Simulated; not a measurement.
Reaction (substitution at a C–C bond): `FC(F)CC(F)F` + `OC(F)(F)F` → `FC(F)OC(F)(F)F` + `CC(F)F`

Gas-phase electronic energies from the program, PBE0-D4/def2-TZVP geometries. CBS: MP2 limit from def2 TZ/QZ plus the TZ coupled-cluster correction, frozen cores. DFT in def2-TZVPP. B3LYP here is the variant with VWN-RPA as its local correlation; programs differ in this. One conformer a species, not always the lowest.

```
             level  ΔE (kJ/mol)
          B3LYP-D4         22.7
           ωB97X-V         22.3
            B2PLYP         24.2
              PBE0         24.8
     HF/def2-TZVPP         17.7
SCS-MP2/def2-TZVPP         26.3
   CCSD/def2-TZVPP         25.5
    CCSD/CBS(def2)         28.9
```

**Question.** What does CCSD(T)/CBS give? (Best estimate.)

**Answer.** The calculation gave: +28.3 kJ/mol. The listed levels differ from it by -5.6, -6.0, -4.1, -3.5, -10.6, -2.0, -2.8, 0.6 kJ/mol.

Largest T1 diagnostic among the species: 0.012.

In def2-TZVPP, CCSD(T) changes the Hartree–Fock value by +7.2 kJ/mol (the triples alone add −0.6 kJ/mol) and MP2 changes it by +10.0 kJ/mol.

CCSD(T)/CBS has its own doubt, a few kJ/mol and more with outer-core shells, so smaller differences from it don't rank the levels.

Wall times of runs on species here (6 to 11 atoms): PBE0-D4/def2-TZVPP single point (4 runs), 1.2 to 8 s each; PBE0-D4/def2-TZVP vibrational analysis (3 runs), 60 to 87 s each. They ran on 2 to 4 threads of AMD EPYC 7R13 or AMD EPYC 9R45 (where recorded). Some hosts were shared, so the times are rough. The program was a development build.
